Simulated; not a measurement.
A made-up structure of CH$_{6}$B$_{2}$O, closed shell:

```xyz
10
angstrom
B -0.6346 1.6176 -1.2385
O 0.0575 0.7198 -0.5451
B 0.7572 -0.1886 0.1485
C 0.0455 -1.2935 0.9898
H -0.9329 1.3647 -2.3720
H -0.9373 2.6481 -0.7057
H 1.9544 -0.1064 0.0862
H 0.3221 -0.0153 -1.1201
H 0.3715 -1.2339 2.0342
H -1.0443 -1.2441 0.9585
```

It is relaxed with PBE-D4/def2-SVP and then PBE0-D4/def2-TZVP. Atoms count as bonded within 1.22 times the sum of their covalent radii (H–H: 0.88 Å). The end point is not checked to be a true minimum.

Problem. Does its bonding change? (Judge from chemistry; the calculation decides.)

Solution. The calculation gives: Yes. Formed: none; broken: B3–H8.

Where it ends: The first stage lowers the energy by 3.27 eV in 16 steps. It ends as CH₆B₂O ([BH2][OH][BH][CH2]):
B1  (-0.344, 1.625, -1.482)
O2  (-0.314, 0.494, -0.702)
B3  (0.560, 0.062, 0.566)
C4  (0.220, -1.226, 1.036)
H5  (-1.129, 1.640, -2.376)
H6  (0.418, 2.484, -1.191)
H7  (1.303, 0.958, 0.811)
H8  (-0.924, -0.227, -0.913)
H9  (0.715, -1.674, 1.889)
H10  (-0.546, -1.868, 0.599)
(Å)

Labels in which every atom is bracketed show which atoms are joined, not bond orders.

For scale, one of the runs: PBE0-D4/def2-TZVP relaxation, 160 basis functions, launched by `dft run in.yaml --threads 2 --pin off --events-out ev --progress --plain --max-ram 4352MiB`. Hardware: 2 CPU threads of an Arm Neoverse V1, shared host. Wall time about 27 s.
